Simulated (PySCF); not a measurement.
HO$_{3}$S, charge -1, singlet, at a GFN2-xTB geometry (a state made from the parent by changing its charge). Base run: PBE0/def2-SVP (PySCF).

Here is a job for PySCF.
```python
from pyscf import gto, scf, dft

mol = gto.M(
    atom='''
O    -0.303377    1.370941    0.149168
S    -0.226821   -0.026027   -0.351222
O    -0.985288   -0.963442    0.499675
O     1.517162   -0.401131   -0.007775
H     1.801154    0.365486    0.491011
''',
    basis='def2-svp',
    charge=-1,
    spin=0,
    verbose=4,
)

mf = dft.RKS(mol)
mf.xc = 'pbe0'
mf.kernel()
```

Variants of this job, named by their change:

| change | ΔE vs base (mEh) | SCF cycles | outcome |
|---|---|---|---|
| base | 0.000 | 10 | converged |
| init_guess = mod_huckel | 0.000 | 11 | converged |
| init_guess = vsap | 0.000 | 11 | converged |
| level_shift = 1.0 (with mf.max_cycle = 100) | 0.000 | 30 | converged |
| init_guess = sap | 0.000 | 11 | converged |
| damp = 0.5; diis_start_cycle = 5 | 0.000 | 12 | converged |
| level_shift = 0.1 (with mf.max_cycle = 100) | 0.000 | 11 | converged |
| conv_tol = 1e-7 | 0.000 | 9 | converged |
| conv_tol = 1e-6 | 0.000 | 9 | converged |
| diis = off; damp = 0.3 (with mf.diis_start_cycle = 200; with mf.max_cycle = 150) | - | 150 | not converged |
| diis_space = 4 | 0.000 | 13 | converged |
| init_guess = huckel | 0.000 | 11 | converged |
| solver = newton | 0.000 | - | converged |
